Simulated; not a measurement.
Charge is removed step by step from the 6p down level of neutral francium, starting from [Hg] 6p(up 3, down 3) 7s1. Calculated with a radial shooting solver on a logarithmic mesh with Libxc functionals: scalar-relativistic Kohn-Sham, r2SCAN, spin-polarised, spherical densities, finite nucleus; open shells are filled with parallel spins first (spin-orbit coupling, left out, can overturn this in heavy ions); meta-GGA in the generalised Kohn-Sham scheme; Fermi nuclear charge, rms radius 5.6951 fm.

removed (e)	E - E(0) (eV)	eigenvalue (eV)	E minus straight line (eV)
0	0.000	-12.633	0.000
0.1	1.299	-13.366	-0.346
0.2	2.672	-14.113	-0.618
0.3	4.121	-14.873	-0.815
0.4	5.645	-15.643	-0.936
0.5	7.248	-16.424	-0.979
0.6	8.929	-17.213	-0.943
0.7	10.689	-18.011	-0.828
0.8	12.529	-18.816	-0.633
0.9	14.450	-19.629	-0.357
1	16.453	-20.447	0.000

Removing the whole electron costs 16.453 eV by Delta-SCF, against 12.633 eV from minus the eigenvalue at the starting occupation. Slater's transition state (half an electron removed) gives 16.424 eV. Integrating minus the eigenvalue over the occupation (Janak's theorem) gives 16.462 eV. In this scalar-relativistic scheme the density is built from large components alone, so the theorem holds only approximately. The mean slope of the eigenvalue, de/dn, is 7.81 eV per electron.

Timing: 11 timed runs behind this took 0.28 to 0.3 s of wall time each (median 0.29 s), on one thread (processor not recorded).
